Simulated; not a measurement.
Consider the cleavage of the Si–Ge bond: `C#[C][GeH2][SiH3]` + `C[SiH](O)O` → `C[SiH](O)O[SiH3]` + `C#[C][GeH3]`.

Isolated molecules relaxed with PBE0-D4/def2-TZVP; ΔE leaves out vibrations. CCSD(T)/CBS is the MP2 limit (def2-TZVPP, def2-QZVPP) plus CCSD(T) − MP2 in def2-TZVPP, frozen cores. Functionals use def2-TZVPP. B3LYP here is the variant with VWN-RPA as its local correlation; programs differ in this. For Ge outer-core shells are correlated without core-valence functions, which leaves a few kJ/mol of doubt a bond. Scalar relativity is left out up to krypton. One conformer a species, not always the lowest.

(1) Is it downhill or uphill in electronic energy at CCSD(T)/CBS, and by how much? (An estimate is asked.)

(2) What do these levels give: PBE-D4, PBE0-D4, B3LYP, CCSD/def2-TZVPP, MP2/def2-QZVPP, HF/CBS(def2)? (Estimate.)

Largest T1 diagnostic among the species: 0.013.

## Answers

(1) The calculation gave: Downhill: ΔE = -85.7 kJ/mol.

(2) The calculation gave: PBE-D4 -64.0, PBE0-D4 -72.0, B3LYP -85.8, CCSD/def2-TZVPP -89.8, MP2/def2-QZVPP -90.6, HF/CBS(def2) -116.5 kJ/mol.

In def2-TZVPP, CCSD(T) changes the Hartree–Fock value by +26.5 kJ/mol (the triples alone add +3.4 kJ/mol) and MP2 changes it by +23.1 kJ/mol. From PBE to PBE0 (25 % exact exchange), in def2-TZVPP and without D4, ΔE moves by −8.1 kJ/mol.

Wall times of runs on species here (7 to 13 atoms): PBE-D4/def2-TZVPP single point (4 runs), 1.6 to 2.3 s each on 2 to 4 threads, plus one NVIDIA H100 GPU for one of the runs; PBE0-D4/def2-TZVP vibrational analysis (2 runs), 76 s to 1.9 min each on 2 threads. They ran on AMD EPYC 7R13 or Arm Neoverse V1 (where recorded). Some hosts and some GPUs were shared, and the program was a development build.
